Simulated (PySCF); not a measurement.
SMILES N#C[SiH2][C@H]1C[Si@H]1[Se][SiH3], C$_{3}$H$_{9}$NSeSi$_{3}$

Geometry:
```tsv
atom	x (Å)	y (Å)	z (Å)
N1	-0.548	-3.399	0.300
C2	-0.616	-2.384	0.828
Si3	-0.707	-0.715	1.670
C4	-1.363	0.451	0.347
C5	-1.277	1.972	0.606
Si6	-0.305	1.414	-0.901
Se7	1.961	1.353	-0.730
Si8	2.405	-0.735	-1.568
H9	-1.616	-0.861	2.811
H10	0.656	-0.386	2.094
H11	-2.331	0.148	-0.039
H12	-2.202	2.520	0.492
H13	-0.748	2.272	1.500
H14	-0.808	1.640	-2.247
H15	1.891	-0.758	-2.933
H16	1.742	-1.711	-0.716
H17	3.858	-0.809	-1.524
```

Method: PySCF 2.14.0, TDDFT BHandHLYP/def2-SVPD circular dichroism and optical rotation, one conformer, gas phase. Geometry: GFN2-xTB.

The molecule is flexible and this is one conformer; a measurement averages over conformers. The calculation is non-relativistic, which matters for the atoms heavier than Zn.

Stereocentres: C4 R, Si6 R.

(1) What is the specific rotation at 633, 589.3, 546, 436, 405, 365, 355 nm?

(2) And for the mirror image at 589.3 nm?

(3) What is the molar rotation [Φ] = [α]·M/100 of the geometry above at 589.3 nm?

Answers

(1) [α] in deg dm⁻¹ (g/mL)⁻¹:
| λ (nm) | origin-invariant length gauge | modified velocity gauge | length gauge (centre of mass) | isotropic polarisability (au) |
| --- | --- | --- | --- | --- |
| 633 | +139.3 | +154.6 | +138.4 | 145.2 |
| 589.3 | +166.7 | +184.7 | +165.5 | 146.0 |
| 546 | +203.2 | +224.9 | +201.8 | 146.9 |
| 436 | +384.8 | +423.7 | +382.2 | 150.8 |
| 405 | +486.4 | +534.4 | +483.2 | 152.7 |
| 365 | +697.3 | +763.5 | +692.8 | 155.9 |
| 355 | +773.4 | +845.9 | +768.4 | 157.0 |

(2) -166.7 deg dm⁻¹ (g/mL)⁻¹ (origin-invariant length gauge): the same size and the opposite sign.

(3) With M = 222.34 g/mol, +370.6 deg cm² dmol⁻¹ (origin-invariant length gauge).

The first excitation lies at 5.59 eV (222 nm) with R = +3.4 × 10⁻⁴⁰ esu² cm² (velocity form).

The PySCF run behind this (17 atoms in its input) took 2.5 min of wall time on one thread of Arm Neoverse V2, with a peak memory of 1.2 GiB. The host was shared with other jobs.
